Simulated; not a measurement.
Ca3+, 17 electrons, occupied as [Ne] 3s2 3p4 3d1 (not the ground configuration). All-electron calculation, Dirac Kohn-Sham, PBE, spin-unpolarised, spherical densities, point nucleus; open shells fill j = l - 1/2 first. Program: a radial shooting solver on a logarithmic mesh with Libxc functionals.

Unscreened Slater integrals over Kohn-Sham orbitals (cm^-1). Large and small components are both included. Empty in this configuration: 3d5/2.

| integral | value |
|---|---|
| F0(3d3/2,3d3/2) | 140240 |
| F2(3d3/2,3d3/2) | 67169 |
| F0(3d3/2,3p3/2) | 151040 |
| F2(3d3/2,3p3/2) | 73211 |
| G1(3d3/2,3p3/2) | 91414 |
| G3(3d3/2,3p3/2) | 55625 |
| F0(3d3/2,3p1/2) | 151390 |
| G1(3d3/2,3p1/2) | 91637 |
| F0(3d3/2,3s1/2) | 155600 |
| G2(3d3/2,3s1/2) | 69940 |
| F0(3d3/2,3d5/2) | 140150 |
| F2(3d3/2,3d5/2) | 67135 |
| G2(3d3/2,3d5/2) | 67112 |
| G4(3d3/2,3d5/2) | 42247 |
| F0(3p3/2,3p3/2) | 164880 |
| F2(3p3/2,3p3/2) | 83497 |
| F0(3p3/2,3p1/2) | 165320 |
| G2(3p3/2,3p1/2) | 83684 |
| F0(3p3/2,3s1/2) | 170380 |
| G1(3p3/2,3s1/2) | 113740 |
| F0(3p3/2,3d5/2) | 150930 |
| F2(3p3/2,3d5/2) | 73163 |
| G1(3p3/2,3d5/2) | 91370 |
| G3(3p3/2,3d5/2) | 55598 |
| F0(3p1/2,3p1/2) | 165770 |
| F0(3p1/2,3s1/2) | 170860 |
| G1(3p1/2,3s1/2) | 114080 |
| F0(3p1/2,3d5/2) | 151290 |
| G3(3p1/2,3d5/2) | 55678 |
| F0(3s1/2,3s1/2) | 176520 |
| F0(3s1/2,3d5/2) | 155480 |
| G2(3s1/2,3d5/2) | 69886 |
| F0(3d5/2,3d5/2) | 140060 |
| F2(3d5/2,3d5/2) | 67102 |
| F4(3d5/2,3d5/2) | 42241 |

Cost: the calculation behind this took 0.13 s (wall time) on one thread (processor not recorded).
